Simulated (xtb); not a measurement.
ClHg, charge -1, singlet, geometry from GFN2-xTB of the parent state (such geometries of metal compounds can be far from the true shape) (a state made from the parent by changing its charge); GFN2-xTB (xtb).

Input for xtb:
```
$ xtb mol.xyz --gfn 2 --chrg -1 --uhf 0 --json

# file mol.xyz
2

Hg    -0.00000000    -0.00000000    -0.46000934
Cl     0.00000000     0.00000000     2.16474986
```

What the program printed (banner, timings and long lists left out):

```
   ID    Z sym.   atoms
    1   80 Hg     1
    2   17 Cl     2

           -------------------------------------------------
          |                Calculation Setup                |
           -------------------------------------------------

           -------------------------------------------------
          |                 G F N 2 - x T B                 |
           -------------------------------------------------

          ...................................................
          :                      SETUP                      :
          :.................................................:
          :  # basis functions                  14          :
          :  # atomic orbitals                  13          :
          :  # shells                            5          :
          :  # electrons                        10          :
          :  max. iterations                   250          :
          :  Hamiltonian                  GFN2-xTB          :
          :  restarted?                      false          :
          :  GBSA solvation                  false          :
          :  PC potential                    false          :
          :  electronic temp.          300.0000000     K    :
          :  accuracy                    1.0000000          :
          :  -> integral cutoff          0.2500000E+02      :
          :  -> integral neglect         0.1000000E-07      :
          :  -> SCF convergence          0.1000000E-05 Eh   :
          :  -> wf. convergence          0.1000000E-03 e    :
          :  Broyden damping             0.4000000          :
          :  net charge                         -1          :
          :  unpaired electrons                  0          :
          ...................................................

 iter      E             dE          RMSdq      gap      omega  full diag
   1     -5.6328367 -0.563284E+01  0.108E+01    6.61       0.0  T
   2     -5.6348858 -0.204906E-02  0.803E+00    6.68       1.0  T
   3     -5.6358877 -0.100196E-02  0.293E+00    6.42       1.0  T
   4     -5.6359563 -0.685357E-04  0.155E-01    6.57       1.0  T
   5     -5.6359609 -0.469853E-05  0.122E-01    6.56       1.0  T
   6     -5.6359712 -0.102507E-04  0.440E-02    6.56       1.6  T
   7     -5.6359722 -0.101696E-05  0.263E-03    6.56      26.9  T
   8     -5.6359722 -0.743912E-10  0.563E-04    6.56     125.6  T
   9     -5.6359722 -0.408473E-10  0.111E-05    6.56    6357.4  T

   *** convergence criteria satisfied after 9 iterations ***

         :::::::::::::::::::::::::::::::::::::::::::::::::::::
         ::                     SUMMARY                     ::
         :::::::::::::::::::::::::::::::::::::::::::::::::::::
         :: total energy              -5.635904464102 Eh    ::
         :: gradient norm              0.050031136320 Eh/a0 ::
         :: HOMO-LUMO gap              6.561574573681 eV    ::
         ::.................................................::
         :: SCC energy                -5.635972217507 Eh    ::
         :: -> isotropic ES            0.133725717593 Eh    ::
         :: -> anisotropic ES         -0.002094931462 Eh    ::
         :: -> anisotropic XC         -0.003497003991 Eh    ::
         :: -> dispersion             -0.001102342600 Eh    ::
         :: repulsion energy           0.000067753405 Eh    ::
         :: add. restraining           0.000000000000 Eh    ::
         :: total charge              -1.000000000000 e     ::
         :::::::::::::::::::::::::::::::::::::::::::::::::::::

           -------------------------------------------------
          |                Property Printout                |
           -------------------------------------------------

    * Orbital Energies and Occupations

         #    Occupation            Energy/Eh            Energy/eV
      -------------------------------------------------------------
         1        2.0000           -0.8057539             -21.9257
         2        2.0000           -0.2433553              -6.6220
         3        2.0000           -0.1919657              -5.2237
         4        2.0000           -0.1919657              -5.2237
         5        2.0000           -0.1579297              -4.2975 (HOMO)
         6                          0.0832037               2.2641 (LUMO)
         7                          0.0832037               2.2641
         8                          0.3042196               8.2782
         9                          0.3122725               8.4974
        10                          0.3122725               8.4974
        11                          0.3132272               8.5233
        12                          0.3132272               8.5233
        13                          0.3357820               9.1371
      -------------------------------------------------------------
                  HL-Gap            0.2411334 Eh            6.5616 eV
             Fermi-level           -0.0373630 Eh           -1.0167 eV

     #   Z          covCN         q      C6AA      α(0)
     1  80 Hg       0.772    -0.215   387.678    38.230
     2  17 Cl       0.772    -0.785   126.505    17.205

 Mol. C6AA /au·bohr⁶  :        950.162568
 Mol. C8AA /au·bohr⁸  :      72409.216614
 Mol. α(0) /au        :         55.435389

Wiberg/Mayer (AO) data.
largest (>0.10) Wiberg bond orders for each atom

 ---------------------------------------------------------------------------
     #   Z sym  total        # sym  WBO       # sym  WBO       # sym  WBO
 ---------------------------------------------------------------------------
     1  80 Hg   0.416 --     2 Cl   0.416
     2  17 Cl   0.416 --     1 Hg   0.416
 ---------------------------------------------------------------------------

Topologies differ in total number of bonds
Writing topology from bond orders to xtbtopo.mol

molecular dipole:
                 x           y           z       tot (Debye)
 q only:        0.000       0.000      -3.025
   full:       -0.000       0.000      -2.608       6.630
molecular quadrupole (traceless):
                xx          xy          yy          xz          yz          zz
 q only:        6.651       0.000       6.651       0.000       0.000     -13.301
  q+dip:        8.126       0.000       8.126      -0.000       0.000     -16.251
   full:        8.856       0.000       8.856      -0.000       0.000     -17.712

           -------------------------------------------------
          | TOTAL ENERGY               -5.635904464102 Eh   |
          | GRADIENT NORM               0.050031136320 Eh/α |
          | HOMO-LUMO GAP               6.561574573681 eV   |
           -------------------------------------------------

normal termination of xtb
```
